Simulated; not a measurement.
Pt(allyl)Cl(PH3) (C₃H₈ClPPt). Total charge 0; triplet. Geometry B3LYP-D4/def2-SVP; atoms count from 1.

```xyz
14

Pt    0.374   -0.399    0.317
C    -1.505    1.521   -0.719
C    -1.756    0.548    0.265
C    -1.792   -0.848    0.043
H    -1.294    1.232   -1.751
H    -1.462    2.579   -0.453
H    -1.970    0.904    1.281
H    -1.830   -1.239   -0.978
H    -2.158   -1.504    0.836
Cl    0.888   -0.670   -2.084
P     2.624   -0.493    0.749
H     3.458    0.427    0.065
H     3.265   -1.699    0.372
H     3.159   -0.357    2.058
```

In the def2 sets Pt takes a core potential; there is no spin–orbit coupling. At PBE0-D4/def2-TZVP a singlet of charge 0 lies 2.23 eV below the triplet, each at its own geometry.

Q: Estimate the Mulliken populations from the PBE0/def2-TZVP orbitals of the program.

A: 
| atom | charge (e) | spin (α − β) | d electrons |
| --- | --- | --- | --- |
| Pt1 | 0.21 | 0.82 | 8.69 |
| C2 | -0.21 | 0.73 | – |
| C3 | -0.17 | -0.15 | – |
| C4 | -0.38 | 0.33 | – |
| H5 | 0.18 | -0.03 | – |
| H6 | 0.14 | -0.03 | – |
| H7 | 0.16 | 0.00 | – |
| H8 | 0.19 | -0.01 | – |
| H9 | 0.17 | -0.02 | – |
| Cl10 | -0.50 | 0.28 | – |
| P11 | -0.11 | 0.06 | – |
| H12 | 0.12 | 0.01 | – |
| H13 | 0.12 | 0.00 | – |
| H14 | 0.10 | 0.01 | – |
Mulliken values depend strongly on the basis.

Q: Where does the spin sit?

A: Summed by element: Pt 0.82, C 0.91, H -0.07, Cl 0.28, P 0.06, of 2 unpaired in all. Largest on single atoms: Pt1 0.82, C2 0.73, C4 0.33.

Q: And the Mayer bond orders between heavy atoms (over 0.3)?

A: Pt1–C3 0.37 (2.33 Å); Pt1–C4 0.51 (2.23 Å); Pt1–Cl10 0.69 (2.47 Å); Pt1–P11 0.95 (2.29 Å); C2–C3 1.37 (1.41 Å); C3–C4 1.25 (1.41 Å).
